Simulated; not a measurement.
Ideal-gas functions of `C=NBF` at 500 K and 1 bar, from a frequency run at PBE0-D4/def2-TZVP.

Molar mass 58.85 g/mol, point group Cs (symmetry number 1), electronic degeneracy 1, moments of inertia 11.205, 117.053, 124.755 u Å². Harmonic wavenumbers (cm⁻¹, unscaled): 62, 199, 532, 556, 875, 991, 1085, 1106, 1196, 1340, 1545, 1981, 2635, 3019, 3088.

Use S(trans) = R[1.5 ln M + 2.5 ln T − 1.1517]; rotational temperatures θ = 24.2544 K / I; S(rot) = R[ln(√π/σ · √(T³/θAθBθC)) + 1.5]; for each mode x = 1.438777 ν̃/T, S = R[x/(eˣ − 1) − ln(1 − e⁻ˣ)] and H = RT x/(eˣ − 1); 1 cm⁻¹ = 0.0119627 kJ/mol; R = 8.31446 J/(mol·K).

Task: By hand: the entropy, in J/(mol·K).

Result: Translation 170.4. Rotation: θ = 2.1646, 0.2072, 0.1944 K, giving 104.9. Vibration, mode by mode: 22.66, 13.06, 5.54, 5.24, 2.54, 1.95, 1.57, 1.50, 1.22, 0.87, 0.54, 0.19, 0.04, 0.01, 0.01, in all 56.9. Electronic 0.0. Sum 332.2 J/(mol·K).

Task: By hand: H − E and G − E in kJ/mol, counted from the electronic energy.

Result: Zero-point energy ½ × 20210 × 0.0119627 = 120.9; thermal vibration 14.3; translation, rotation and pV give 4 RT = 16.6. H − E = 151.8 kJ/mol, and G − E = 151.8 − 500 × 332.2/1000 = -14.3 kJ/mol.

Vibration gives 17 % of the entropy, 22.7 J/(mol·K) of it from the mode under 150 cm⁻¹: soft modes count most, and the harmonic formula is weakest for them. The sum counts one conformer and one mirror image; others add a mixing term.

Wall-clock times of runs on this molecule (7 atoms): PBE0-D4/def2-TZVP relaxation, 33 s; PBE0-D4/def2-TZVP vibrational analysis, 64 s. They ran on 2 threads of Arm Neoverse V1. The hosts were shared with other jobs. The program was a development build.
